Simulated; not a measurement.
Polarisability of neutral berkelium, [Rn] 5f9 7s2, at imaginary frequency. Calculated with a radial shooting solver on a logarithmic mesh with Libxc functionals: scalar-relativistic Kohn-Sham, LDA (Slater exchange, Perdew-Wang correlation), spin-polarised, spherical densities, finite nucleus; open shells are filled with parallel spins first (spin-orbit coupling, left out, can overturn this in heavy ions); Fermi nuclear charge, rms radius 5.82 fm (estimated from 0.836 A^(1/3) + 0.57 fm). Response by self-consistent Sternheimer equations with the Hartree and adiabatic LDA kernel, the relativistic mass of each level held fixed and spin-orbit coupling left out.

w (hartree),alpha1(iw) (bohr^3)
0.00266,123.8
0.0143,122.5
0.0360,116.1
0.0697,99.74
0.118,74.73
0.186,49.76
0.280,31.29
0.413,19.67
0.605,12.68
0.892,8.259
1.35,5.205
2.12,2.997
3.59,1.476
6.94,0.5502
17.5,0.1210

Static values: alpha1 = 123.8 bohr^3 (18.35 angstrom^3; uncoupled 236.2). C6 = 1816, triple-dipole C9 = 157800 atomic units. One-pole (London) frequency 4 C6 / (3 alpha1^2) = 0.158 hartree, against 0.083 for minus the highest occupied eigenvalue. Recommended static value: 125 bohr^3 (Schwerdtfeger and Nagle, 2023 table).

The run behind this took 3.8 s of wall time on one thread (processor not recorded).
